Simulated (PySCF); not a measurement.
Isomers of C7H13As, from PySCF, PBE0-D3(BJ)/def2-SVP geometry optimisation, gas phase. One conformer each, no zero-point energy, no frequencies.

Task: Which isomer lies lower at this level?
A. `[CH2:1]=[CH:2][CH:3]([CH:4]=[CH2:5])[AsH:6][CH2:7][CH3:8]` with C1–C2–C3–C4 133°, C2–C3–C4–C5 -135°, C2–C3–As6–C7 -176°, C3–As6–C7–C8 162°: A = 1955, B = 967.2, C = 696.0 MHz, dipole 0.89 D
B. `[CH2:1]=[CH:2][CH2:3][As:4]1[CH2:5][CH2:6][CH2:7][CH2:8]1` with C1–C2–C3–As4 -108°, C2–C3–As4–C5 166°, C3–As4–C5–C6 -107°, As4–C5–C6–C7 36°, C5–C6–C7–C8 -51°, C6–C7–C8–As4 40°: A = 2352, B = 1055, C = 894.3 MHz, dipole 1.13 D

Result: B. That is `C=CC[As]1CCCC1`, 27.2 kcal/mol below the other.

```
          SMILES                                              mapped SMILES       E (Eh)  relative (kcal/mol)  relative (kJ/mol)  dipole (D)
  C=CC[As]1CCCC1  [CH2:1]=[CH:2][CH2:3][As:4]1[CH2:5][CH2:6][CH2:7][CH2:8]1  -2509.36941                  0.0                0.0        1.13
C=CC(C=C)[AsH]CC  [CH2:1]=[CH:2][CH:3]([CH:4]=[CH2:5])[AsH:6][CH2:7][CH3:8]  -2509.32600                 27.2              114.0        0.89
```

Of two timed runs behind this (PBE0-D3(BJ)/def2-SVP geometry optimisation; inputs of 21 atoms), the shorter took 81 s of wall time and the longer 3.3 min, on one thread of Intel Xeon 6975P-C (where recorded). Some hosts were shared with other jobs, which can slow a run.
